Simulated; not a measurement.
cis-Pt(CN)2(PF3)2 (P2PtC2N2F6) was relaxed with PBE-D4 (def2-SVP) in these states: neutral singlet, neutral triplet. The geometries follow in no particular order.

In the def2 sets Pt takes a core potential; there is no spin–orbit coupling.

A:

Cartesian coordinates in Å:
```
Pt -0.5182 -0.0953 0.1325
C -1.4727 -0.7087 1.7764
N -1.9892 -1.0735 2.7684
C -2.2707 0.0200 -0.8191
N -3.2774 0.1046 -1.4216
P 0.3675 0.6116 -1.8383
F 0.0935 -0.2957 -3.1088
F 1.9462 0.7931 -1.9580
F -0.1195 2.0214 -2.3757
P 1.3609 -0.2934 1.3966
F 1.4237 0.5727 2.7226
F 2.7705 0.0772 0.7521
F 1.6852 -1.7341 1.9731
```

B:

```xyz
13

Pt    0.1506   -0.6403   -0.6984
C    -1.7313   -0.8539   -1.4183
N    -2.8217   -0.9895   -1.8499
C     2.1500   -0.9183   -0.5225
N     3.3142   -1.0927   -0.4328
P    -0.3631   -0.9520    1.5190
F    -0.4832   -2.4943    1.8880
F    -1.7425   -0.4064    2.1042
F     0.6474   -0.4613    2.6502
P     0.1965    1.6561   -0.7471
F     0.5501    2.2108   -2.1951
F     1.2591    2.4532    0.1353
F    -1.1261    2.4886   -0.4325
```

Judge from the bond lengths which geometry belongs to which state (an estimate).

A is the neutral singlet (Pt1–C4 1.998 Å, Pt1–C2 1.998 Å, Pt1–P6 2.273 Å); B is the neutral triplet (Pt1–C4 2.026 Å, Pt1–C2 2.026 Å, Pt1–P6 2.297 Å).

The name describes the singlet; other states may take another shape.

Time and hardware: of two timed runs behind this (PBE-D4/def2-SVP relaxation; inputs of 13 atoms), the shorter needed 1.7 min of wall time and the longer 3.2 min, on 6 threads of Intel Xeon at 2.5 GHz. Launch command: `dft run in.yaml --threads 6 --pin off --events-out ev --progress --plain --max-ram 7833MiB`. The hosts were shared, so the times are rough. The program was a development build.
